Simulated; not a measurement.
All-electron atom: Ta2+ in [Xe] 4f14 5d3. Method: Dirac Kohn-Sham, PW91, spin-unpolarised, spherical densities, finite nucleus; open shells fill j = l - 1/2 first; Fermi nuclear charge, rms radius 5.3507 fm; computed with a radial shooting solver on a logarithmic mesh with Libxc functionals.

Normalised radial functions P(r) = r R(r) (large component), r in bohr:

r           5d5/2
0.001429   0.0000
0.001921   0.0000
0.002583   0.0000
0.003445   0.0001
0.004632   0.0002
0.006178   0.0005
0.008306   0.0011
0.01108    0.0024
0.0149     0.0054
0.02003    0.0114
0.02671    0.0228
0.03591    0.0441
0.0479     0.0783
0.06439    0.1282
0.08589    0.1817
0.1155     0.2127
0.1552     0.1723
0.2071     0.0326
0.2784    -0.1760
0.3713    -0.3162
0.4992    -0.2547
0.6658     0.0191
0.8952     0.3873
1.204      0.6673
1.605      0.7536
2.158      0.6545
2.879      0.4489
3.87       0.2299
5.162      0.0851
6.94       0.0171

5d5/2 (empty): eigenvalue -17.882 eV, 2 radial nodes at r = 0.218, 0.655 bohr, <r> = 2.02 bohr, 90 % of the charge inside 3.15 bohr.

Run time: the run behind this took 0.15 s (wall time) on one thread (processor not recorded).
